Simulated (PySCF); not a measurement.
**Computed vibrations of Er(HCOO)3**

Er(HCOO)3 (singlet in the valence; each metal's 4f electrons, 11 of them, lie in its core potential, out of spins and levels). PySCF 2.14.0, RKS PBE, Er lcecp-1-SVP with ECP57, O def2-SVP, C def2-SVP, H def2-SVP; non-relativistic Hamiltonian with scalar-relativistic core potentials where named; density fitting; no spin-orbit coupling. Central differences of gradients.

```xyz
13

Er    0.0000    0.0000    0.0000
O     2.0282    0.2396    1.0863
O     2.0282   -0.2395   -1.0863
C     2.6532    0.0000    0.0000
H     3.7726    0.0000    0.0000
O    -1.2216    1.6367    1.0863
O    -0.8067    1.8762   -1.0863
C    -1.3266    2.2977    0.0000
H    -1.8864    3.2672    0.0000
O    -0.8066   -1.8762    1.0863
O    -1.2215   -1.6367   -1.0863
C    -1.3266   -2.2978    0.0000
H    -1.8863   -3.2672    0.0000
```

Run from Python with OMP_NUM_THREADS=4. Where DIIS fails, smearing, a level shift and second-order steps follow.
It took 2.9 min on 4 threads of AMD EPYC 7R43 64-Core Processor (Zen 3), with other jobs on the host.

**Question.** What are the harmonic wavenumbers and infrared intensities?

**Answer.** Modes are labelled in D3; negative numbers are unstable modes, those under 60 cm⁻¹ near the noise; a finer grid moves soft modes by up to 10 cm⁻¹.
```
cm⁻¹  km/mol  symmetry
  61     4.1        a2
  65     0.2         e
  65     0.2         e
  70     0.0        a1
  80     0.1         e
  80     0.1         e
 228     3.2        a2
 261     8.9         e
 261     8.9         e
 263     7.6        a2
 280     3.4         e
 280     3.4         e
 294     0.0        a1
 322   113.6         e
 322   113.6         e
 795   100.6         e
 795   100.6         e
 809     0.0        a1
1026     0.2         e
1026     0.2         e
1026     0.1        a2
1296     3.5         e
1296     3.5         e
1297   127.4        a2
1364   209.9         e
1364   209.9         e
1370     0.0        a1
1564    20.4         e
1564    20.4         e
1583   804.1        a2
2968   117.3         e
2968   117.3         e
2970     0.0        a1
```

**Question.** Is this a minimum?

**Answer.** Yes. Ideal gas at 298.15 K and 1 bar: S = 470.8 J/(mol K), Cp = 163.8 J/(mol K), H − H(0 K) = 34.1 kJ/mol (rigid rotor, harmonic modes, spin degeneracy alone, that of the 4f electrons in the core included).

An lcecp potential fixes the number of 4f electrons, so in runs with it no electron can move into or out of that shell.
